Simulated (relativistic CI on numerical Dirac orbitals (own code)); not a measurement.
# Line list: Electric-dipole lines, Ds32+

These numbers are calculated, not measured: Dirac-Coulomb-Breit CI, separate exchange-only KLI orbitals for each configuration, model QED (radiative potential, 1s self-energy scaled to tabulated hydrogen-like ionisation energies), unscaled Slater integrals (own radial code, finite nucleus).

CI space (outside the closed core [Kr] 4d10 4f14): 5s²5p⁶5d¹⁰, 5s²5p⁶5d⁹5f, 5s²5p⁶5d⁹6s, 5s²5p⁶5d⁹5g, 5s²5p⁵5d¹⁰5f, 5s²5p⁶5d⁹6p, 5s²5p⁵5d¹⁰5g, 5s5p⁶5d¹⁰5f, 5s²5p⁶5d⁹6d. Double excitations out of closed p, d and f shells are left out; levels of such configurations are missing from the list, as are those of other unlisted configurations, and high levels can miss mixing partners.

```
λ vac (Å)                  Lower                   Upper   A (s⁻¹)  E lower (10³ cm⁻¹)  E upper (10³ cm⁻¹)
   32.480  5s²5p⁶5d⁹5f ³D°2 [19]   5s²5p⁵5d¹⁰5f ³D3 [92]  3.41e+12              1869.9              4948.7
   32.615  5s²5p⁶5d⁹5f ³H°4 [16]   5s²5p⁵5d¹⁰5f ³G3 [84]  5.17e+12              1813.6              4879.7
   32.617  5s²5p⁶5d⁹5f ³H°5 [20]   5s²5p⁵5d¹⁰5f ³G4 [94]  4.98e+12              1889.5              4955.4
   32.889  5s²5p⁶5d⁹5f ³F°3 [21]   5s²5p⁵5d¹⁰5f ³D3 [92]  3.22e+12              1908.2              4948.7
   35.178     5s²5p⁶5d¹⁰ ¹S0 [1]   5s²5p⁶5d⁹6p ¹P°1 [32]  2.06e+12                 0.0              2842.7
   40.534     5s²5p⁶5d¹⁰ ¹S0 [1]   5s²5p⁶5d⁹6p ³D°1 [29]  2.90e+12                 0.0              2467.1
   47.372     5s²5p⁶5d¹⁰ ¹S0 [1]   5s²5p⁶5d⁹5f ¹P°1 [25]  1.05e+13                 0.0              2111.0
   53.191   5s²5p⁶5d⁹5f ³H°5 [4]    5s²5p⁶5d⁹6d ³G4 [59]  4.63e+11              1556.9              3436.9
   55.370   5s²5p⁶5d⁹5f ³P°0 [2]    5s²5p⁶5d⁹5g ³D1 [52]  1.24e+12              1510.8              3316.8
   55.905   5s²5p⁶5d⁹5f ³P°1 [3]    5s²5p⁶5d⁹5g ³F2 [53]  8.93e+11              1531.5              3320.3
   56.014   5s²5p⁶5d⁹5f ³P°1 [3]    5s²5p⁶5d⁹5g ³D1 [52]  1.64e+12              1531.5              3316.8
   56.837   5s²5p⁶5d⁹5f ³D°2 [5]    5s²5p⁶5d⁹5g ³F2 [53]  1.27e+12              1560.9              3320.3
   56.952   5s²5p⁶5d⁹5f ³D°2 [5]    5s²5p⁶5d⁹5g ³G3 [51]  8.78e+11              1560.9              3316.7
   57.533   5s²5p⁶5d⁹5f ³F°3 [6]    5s²5p⁶5d⁹5g ³G3 [51]  1.06e+12              1578.6              3316.7
   57.575   5s²5p⁶5d⁹5f ¹D°2 [9]   5s²5p⁵5d¹⁰5f ¹D2 [57]  1.02e+12              1616.1              3353.0
   57.639   5s²5p⁶5d⁹5f ¹D°2 [9]   5s²5p⁵5d¹⁰5f ³D3 [56]  1.28e+12              1616.1              3351.0
   57.664   5s²5p⁶5d⁹5f ³G°4 [7]    5s²5p⁶5d⁹5g ³G3 [51]  6.31e+11              1582.5              3316.7
   57.772   5s²5p⁶5d⁹5f ³F°3 [6]    5s²5p⁶5d⁹5g ³G4 [50]  8.35e+11              1578.6              3309.5
   57.904   5s²5p⁶5d⁹5f ³G°4 [7]    5s²5p⁶5d⁹5g ³G4 [50]  5.87e+11              1582.5              3309.5
   58.112   5s²5p⁶5d⁹5f ³H°6 [8]    5s²5p⁶5d⁹5g ³G5 [54]  6.02e+11              1607.6              3328.4
   58.555  5s²5p⁶5d⁹5f ³F°4 [10]   5s²5p⁵5d¹⁰5f ³F4 [55]  9.48e+11              1640.2              3347.9
   58.594   5s²5p⁶5d⁹5f ³G°4 [7]    5s²5p⁶5d⁹5g ¹H5 [47]  1.08e+12              1582.5              3289.2
   58.600  5s²5p⁶5d⁹5f ³H°4 [16]    5s²5p⁶5d⁹5g ³I5 [63]  1.42e+12              1813.6              3520.1
   58.724   5s²5p⁶5d⁹5f ³H°5 [4]    5s²5p⁶5d⁹5g ³I6 [46]  1.38e+12              1556.9              3259.8
   58.972  5s²5p⁶5d⁹5f ³G°5 [11]   5s²5p⁵5d¹⁰5f ³F4 [55]  6.98e+11              1652.2              3347.9
   59.132  5s²5p⁶5d⁹5f ³D°3 [12]   5s²5p⁵5d¹⁰5f ³D3 [56]  1.01e+12              1659.9              3351.0
   59.232  5s²5p⁶5d⁹5f ³F°4 [10]    5s²5p⁶5d⁹5g ³G5 [54]  9.09e+11              1640.2              3328.4
   59.240  5s²5p⁶5d⁹5f ³D°3 [12]   5s²5p⁵5d¹⁰5f ³F4 [55]  8.89e+11              1659.9              3347.9
   59.658  5s²5p⁶5d⁹5f ³G°5 [11]    5s²5p⁶5d⁹5g ³G5 [54]  5.72e+11              1652.2              3328.4
   60.312   5s²5p⁶5d⁹5g ³I6 [46]  5s²5p⁵5d¹⁰5g ³H°5 [88]  1.34e+12              3259.8              4917.8
   60.345   5s²5p⁶5d⁹5g ³I7 [44]  5s²5p⁵5d¹⁰5g ³H°6 [87]  1.33e+12              3257.5              4914.7
   60.527  5s²5p⁶5d⁹5f ³G°4 [22]    5s²5p⁶5d⁹5g ³H5 [73]  1.30e+12              1912.7              3564.9
   60.608   5s²5p⁶5d⁹5f ³H°6 [8]    5s²5p⁶5d⁹5g ³I7 [44]  1.32e+12              1607.6              3257.5
   60.744  5s²5p⁶5d⁹5f ³F°3 [21]    5s²5p⁶5d⁹5g ³G4 [68]  9.90e+11              1908.2              3554.5
   60.749  5s²5p⁶5d⁹5f ³G°5 [11]    5s²5p⁶5d⁹5g ³H6 [48]  1.21e+12              1652.2              3298.3
   60.751  5s²5p⁶5d⁹5f ³H°5 [20]    5s²5p⁶5d⁹5g ³I6 [64]  1.34e+12              1889.5              3535.6
   60.774  5s²5p⁶5d⁹5f ³D°1 [13]   5s²5p⁵5d¹⁰5f ¹D2 [57]  9.84e+11              1707.5              3353.0
   61.170   5s²5p⁶5d⁹5f ³H°5 [4]   5s²5p⁵5d¹⁰5f ³G4 [41]  8.49e+11              1556.9              3191.7
   61.932   5s²5p⁶5d⁹5f ³H°6 [8]   5s²5p⁵5d¹⁰5f ³G5 [43]  6.31e+11              1607.6              3222.3
   79.527  5s²5p⁶5d⁹6p ³F°2 [28]    5s²5p⁶5d⁹6d ³G3 [77]  8.32e+11              2443.8              3701.2
   79.837  5s²5p⁶5d⁹6p ³F°3 [27]    5s²5p⁶5d⁹6d ³G4 [59]  8.25e+11              2184.4              3436.9
   94.642   5s²5p⁶5d⁹6s ³D3 [14]   5s²5p⁶5d⁹6p ³F°4 [30]  4.84e+11              1775.7              2832.3
   94.766   5s²5p⁶5d⁹6s ³D2 [24]   5s²5p⁶5d⁹6p ³F°3 [37]  4.80e+11              2048.2              3103.5
   140.57  5s²5p⁶5d⁹6p ³F°4 [30]    5s²5p⁶5d⁹6d ³G5 [67]  2.45e+11              2832.3              3543.7
   140.66  5s²5p⁶5d⁹6p ³F°3 [37]    5s²5p⁶5d⁹6d ³G4 [81]  2.45e+11              3103.5              3814.4
```

Terms are leading LS components. Brackets give the number of a level in order of energy, since labels repeat. The list gives strong lines, with weight on those to low levels, without lines whose two gauges differ by over a factor of 2.5. Levels whose partners in the same complex of configurations lie outside the list can be far off, and so can their lines. Rates are taken at the computed energies, electric ones in the length gauge.

At this charge energies of transitions that change n are usually good to better than 1 %, and those within a shell (Δn = 0) to a few per cent.

LS names give the leading component of a level, which can be under half, so a name can repeat, a term be missing and a line seem to break the LS rules.

Time and hardware: the calculation behind this took 0.65 s of wall time on one thread of Intel Xeon 6975P-C (Granite Rapids). The host was shared with other jobs.
